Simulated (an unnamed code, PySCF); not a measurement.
Energy difference R1 + 3 R2 → P1, each structure at its B3LYP-D3(BJ)/def2-SVP stationary point, reached from a drawn start (curvature not checked).
R1: C6H6 (SMILES c1ccccc1), charge 0, multiplicity 1.
P1: C6H12 (SMILES C1CCCCC1), charge 0, multiplicity 1.
R2: H2 (SMILES [H][H]), charge 0, multiplicity 1.

P less R. No zero-point or thermal terms.

Cores are frozen in the correlated methods.

Run with the unnamed code; PySCF for the D3/D4 terms. No computed number here is a measurement.

```json
[
 {"level": "PBE-D3(BJ)/def2-TZVPP", "reaction energy (eV)": "-2.903"},
 {"level": "BLYP-D3(BJ)/def2-TZVPP", "reaction energy (eV)": "-2.227"},
 {"level": "r2SCAN-D4/def2-TZVPP", "reaction energy (eV)": "-2.925"},
 {"level": "B3LYP-D3(BJ)/def2-TZVPP", "reaction energy (eV)": "-2.693"},
 {"level": "PBE0-D3(BJ)/def2-TZVPP", "reaction energy (eV)": "-3.329"},
 {"level": "PBE0-D4/def2-TZVPP", "reaction energy (eV)": "-3.315"},
 {"level": "MP2/cc-pVDZ", "reaction energy (eV)": "-3.001"},
 {"level": "SCS-MP2/cc-pVTZ", "reaction energy (eV)": "-2.950"},
 {"level": "CCSD(T)/cc-pVTZ", "reaction energy (eV)": "(withheld)"}
]
```

What belongs in the gaps?


- CCSD(T)/cc-pVTZ, reaction energy (eV): -3.056
